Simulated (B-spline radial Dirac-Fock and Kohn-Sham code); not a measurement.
X-ray form factors of californium in several charge states

Method: configuration-average Dirac-Fock orbitals. Computed with a B-spline atomic structure program.

Configurations: Cf⁸⁺ [Rn] 5f4; Cf⁹⁺ [Xe] 4f14 5d10 5f7 6s2 6p2; Cf¹⁰⁺ [Xe] 4f14 5d10 5f6 6s2 6p2; Cf¹¹⁺ [Xe] 4f14 5d10 5f5 6s2 6p2; Cf¹³⁺ [Xe] 4f14 5d10 5f3 6s2 6p2; Cf¹⁶⁺ [Xe] 4f14 5d10 5f2 6s2. The first column is f₀ of Cf⁸⁺, the others are differences from it.

```tsv
s (Å⁻¹)	Cf⁸⁺	Δ Cf⁹⁺	Δ Cf¹⁰⁺	Δ Cf¹¹⁺	Δ Cf¹³⁺	Δ Cf¹⁶⁺
0	90.000	-1.000	-2.000	-3.000	-5.000	-8.000
0.1	87.536	-0.670	-1.543	-2.426	-4.218	-6.853
0.2	81.194	+0.028	-0.547	-1.151	-2.432	-4.182
0.3	73.250	+0.546	+0.273	-0.035	-0.746	-1.538
0.4	65.613	+0.607	+0.537	+0.441	+0.170	+0.045
0.5	59.085	+0.332	+0.359	+0.374	+0.361	+0.518
0.7	49.053	-0.224	-0.170	-0.112	+0.013	+0.090
0.9	41.531	-0.210	-0.190	-0.165	-0.102	-0.147
1.1	35.650	+0.005	-0.004	-0.013	-0.027	-0.058
1.4	28.894	+0.110	+0.091	+0.070	+0.021	+0.022
```
